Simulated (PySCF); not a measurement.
BBr$_{3}$ (SMILES BrB(Br)Br), singlet, at a GFN2-xTB geometry.

PySCF was given this input:
```python
from pyscf import gto, scf, dft

mol = gto.Mole()
mol.atom = '''
    B     0.018083   -0.019782   -0.037610
    Br   -1.507311   -1.111182   -0.137553
    Br    0.019712    1.666704   -0.864490
    Br    1.485016   -0.552696    1.007416
'''
mol.basis = 'aug-cc-pvtz'
mol.charge = 0
mol.spin = 0
mol.verbose = 4
mol.build()

mf = dft.RKS(mol)
mf.xc = 'pbe0'
mf = mf.density_fit(auxbasis='def2-universal-jkfit')
mf.kernel()
```

Task: What does this run give for the number of basis functions, dipole moment, nuclear repulsion energy?

Result: 
```json
{
  "number_of_basis_functions": "223",
  "dipole_moment": "0.01 D",
  "nuclear_repulsion_energy": "745.8805 Eh"
}
```

The small dipole moment comes from the input geometry, where boron sits slightly out of the plane of the three bromines. In the planar, threefold-symmetric equilibrium structure of BBr$_{3}$ it is zero by symmetry.

Task: Roughly what does it cost on one core?

Result: roughly 12 core-seconds.
